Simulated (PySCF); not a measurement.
## Bonding in `C=C[C@@H]1[SiH2]SCS[C@@H]1F`

C5H9FS2Si.
Atom-mapped SMILES: `[CH2:1]=[CH:2][C@@H:3]1[SiH2:4][S:5][CH2:6][S:7][C@@H:8]1[F:9]` (hydrogens: H10, H11 on C1; H12 on C2; H13 on C3; H14, H15 on Si4; H16, H17 on C6; H18 on C8)

Cartesian coordinates in Å at the GFN2-xTB level; atoms count from 1:
```
atom  x, y, z in Å
C1    -3.013    0.153    0.121
C2    -1.833   -0.121    0.645
C3    -0.531    0.267    0.026
Si4    0.277   -1.265   -0.798
S5     2.132   -0.606   -1.660
C6     2.801    0.278   -0.211
S7     1.848    1.713    0.351
C8     0.392    0.870    1.075
F9     0.819   -0.098    1.951
H10   -3.930   -0.160    0.589
H11   -3.109    0.701   -0.802
H12   -1.755   -0.675    1.571
H13   -0.703    1.037   -0.732
H14   -0.528   -1.696   -1.925
H15    0.555   -2.288    0.204
H16    2.908   -0.415    0.620
H17    3.772    0.668   -0.505
H18   -0.110    1.640    1.672
```

Bond orders from the PBE0/pcSseg-1 density (PySCF). The structure is a single GFN2-xTB conformer in the gas phase; no vibrational or solvent corrections.

Task: How far do the computed orders between heavy atoms stray from the drawn ones?

Result: The largest departure is 0.186, at C3–Si4 (drawn single, 0.814). Drawn single, order below 0.88: C3–Si4 (0.814) and C8–F9 (0.858).

Task: Set the Mayer orders of the bonds beside their lengths.

Result: 
```json
{"bond": "C1–C2", "drawn as": "double", "length (Å)": "1.320", "Mayer order": "1.971"}
{"bond": "C2–C3", "drawn as": "single", "length (Å)": "1.493", "Mayer order": "0.992"}
{"bond": "C3–Si4", "drawn as": "single", "length (Å)": "1.918", "Mayer order": "0.814"}
{"bond": "Si4–S5", "drawn as": "single", "length (Å)": "2.149", "Mayer order": "0.956"}
{"bond": "S5–C6", "drawn as": "single", "length (Å)": "1.825", "Mayer order": "0.978"}
{"bond": "C6–S7", "drawn as": "single", "length (Å)": "1.812", "Mayer order": "0.974"}
{"bond": "S7–C8", "drawn as": "single", "length (Å)": "1.832", "Mayer order": "1.037"}
{"bond": "C8–F9", "drawn as": "single", "length (Å)": "1.373", "Mayer order": "0.858"}
{"bond": "C8–C3", "drawn as": "single", "length (Å)": "1.521", "Mayer order": "0.962"}
{"bond": "C1–H10", "drawn as": "single", "length (Å)": "1.076", "Mayer order": "0.951"}
{"bond": "C1–H11", "drawn as": "single", "length (Å)": "1.078", "Mayer order": "0.956"}
{"bond": "C2–H12", "drawn as": "single", "length (Å)": "1.081", "Mayer order": "0.954"}
{"bond": "C3–H13", "drawn as": "single", "length (Å)": "1.094", "Mayer order": "0.930"}
{"bond": "Si4–H14", "drawn as": "single", "length (Å)": "1.451", "Mayer order": "0.955"}
{"bond": "Si4–H15", "drawn as": "single", "length (Å)": "1.459", "Mayer order": "0.932"}
{"bond": "C6–H16", "drawn as": "single", "length (Å)": "1.087", "Mayer order": "0.908"}
{"bond": "C6–H17", "drawn as": "single", "length (Å)": "1.087", "Mayer order": "0.936"}
{"bond": "C8–H18", "drawn as": "single", "length (Å)": "1.096", "Mayer order": "0.941"}
```

Bonds between the same two heavy elements. C–C: lowest C8–C3 (0.962, 1.521 Å), highest C1–C2 (1.971, 1.320 Å). C–S: lowest C6–S7 (0.974, 1.812 Å), highest S7–C8 (1.037, 1.832 Å); in 2 of the 3 pairs the longer bond (by over 0.003 Å) has the higher order (by 0.02 or more).

Task: Sum the orders of all bonds at each heavy atom with more than one neighbour and set the sums beside the valence in the SMILES.

Result: C1 3.878 (drawn 4), C2 3.917 (drawn 4), C3 3.698 (drawn 4), Si4 3.657 (drawn 4), S5 1.934 (drawn 2), C6 3.796 (drawn 4), S7 2.011 (drawn 2), C8 3.798 (drawn 4). Orders between atoms that aren't bonded are not in these sums.

The Mayer order sums products of elements of PS (density times overlap matrix) between the two atoms' basis functions, so it depends on the basis set.

The run behind these numbers computed NMR shieldings as well. The run took 39 s (with the writing of density and orbital grids) on an Intel Xeon 6975P-C with one thread, no GPU, shared host with 192 logical CPUs at a one-minute load of 47, and the process peaked at 1.1 GiB of memory.
